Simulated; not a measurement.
Worked example: the barrier

An elementary step of CH₇FNSi, doublet (SiNH₅ ([NH2][SiH3]) + CH₂F ([CH2][F]) → SiNH₄ ([NH][SiH3]) + CH₃F ([CH3][F]); bonds formed: H1–C4; bonds broken: H1–N2). “Start” is the structure reached by relaxing down from the saddle towards the reactants; PBE0-D4/def2-TZVP structures. The saddle:

H1  (-0.685, -0.213, -0.519)
N2  (-0.277, -1.073, 0.408)
Si3  (1.252, -0.492, 1.024)
C4  (-1.066, 0.735, -1.271)
F5  (-0.395, 1.862, -0.927)
H6  (-1.040, -0.997, 1.080)
H7  (2.181, -0.369, -0.126)
H8  (1.207, 0.810, 1.747)
H9  (1.757, -1.526, 1.970)
H10  (-0.795, 0.410, -2.278)
H11  (-2.138, 0.854, -1.109)
(Å)

Basis: def2-TZVPP and def2-QZVPP; cores frozen in the correlated methods; orbitals are unrestricted.

Energies in eV:

| quantity | saddle | start |
| --- | --- | --- |
| Hartree–Fock, triple zeta (X = 3) | -13191.21265 | -13192.64340 |
| Hartree–Fock, quadruple zeta (X = 4) | -13191.71408 | -13193.15149 |
| MP2 correlation, X = 3 | -20.75133 | -20.43018 |
| MP2 correlation, X = 4 | -22.37452 | -22.05979 |
| CCSD(T) correlation, X = 3 | -22.87408 | -22.38682 |

Task: Work out the barrier at the basis limit: extrapolate Hartree–Fock as E(X) = E∞ + A exp(−7.88 √X) and the MP2 correlation as E(X) = E∞ + B X^−2.97 (the exponents that Neese and Valeev fitted for def2-TZVPP and QZVPP), then add CCSD(T) − MP2 in triple zeta.

Result: Each step is linear, so take the differences first (saddle − start): Hartree–Fock 1.43075 (X = 3) and 1.43741 (X = 4); MP2 correlation -0.32115 and -0.31473; CCSD(T) correlation -0.48726.
Two points give E∞ = E(4) + w [E(4) − E(3)], with w = 1/(exp(7.88 (2 − √3)) − 1) = 0.1377 for Hartree–Fock and w = 1/((4/3)^2.97 − 1) = 0.7407 for the correlation.
Hartree–Fock: 1.43741 + 0.1377 × 0.00666 = 1.4383 eV.
MP2 correlation: -0.31473 + 0.7407 × 0.00642 = -0.3100 eV.
CCSD(T) − MP2: -0.48726 − (-0.32115) = -0.1661 eV.
Sum: 1.4383 + (-0.3100) + (-0.1661) = 0.9622 eV, or 22.19 kcal/mol. Plain CCSD(T) in triple zeta gives 0.9435 eV, so the larger basis shifts the result by 0.0187 eV.

No T1 diagnostic of these runs exceeds 0.018. ⟨S²⟩ of the unrestricted Hartree–Fock references: 0.76 to 0.79 (a pure state has 0.75).

Radical steps of this kind take place in plasma deposition and etching.

Labels in which every atom is bracketed show which atoms are joined, not bond orders.

For scale, one of the runs: CCSD(T)/def2-TZVPP, 233 basis functions, launched by `dft run in.yaml --threads 8 --pin off --events-out ev --progress --plain --max-ram 19148MiB`. Hardware: 8 CPU threads of an Arm Neoverse V2, shared host. Wall time 3.8 min; peak host memory 11 GiB.
